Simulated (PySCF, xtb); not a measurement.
B(H)2(Me)(SH2) (CH7BS), SMILES CB.S (of its parts, which are bonded in the computed structure), neutral, multiplicity 1.

Harmonic wavenumbers (cm⁻¹) from GFN2-xTB (xtb) at its own minimum, in rising order: 154, 209, 236, 323, 464, 526, 690, 815, 858, 942, 1026, 1045, 1140, 1223, 1410, 1524, 1531, 2392, 2398, 2526, 2528, 2973, 2982, 3030.

**Question.** What does PBE0-D3(BJ)/def2-SVP (PySCF 2.14.0) give at its own minimum? (An estimate is asked for; the answer gives what the named calculation found.)

**Answer.** 204, 231, 233, 356, 452, 590, 658, 801, 944, 955, 1040, 1071, 1152, 1200, 1314, 1446, 1447, 2468, 2523, 2675, 2696, 3029, 3113, 3122. Paired by order, the mean absolute difference is 61 cm⁻¹ and the zero-point energies are 47.1 and 48.2 kcal/mol.
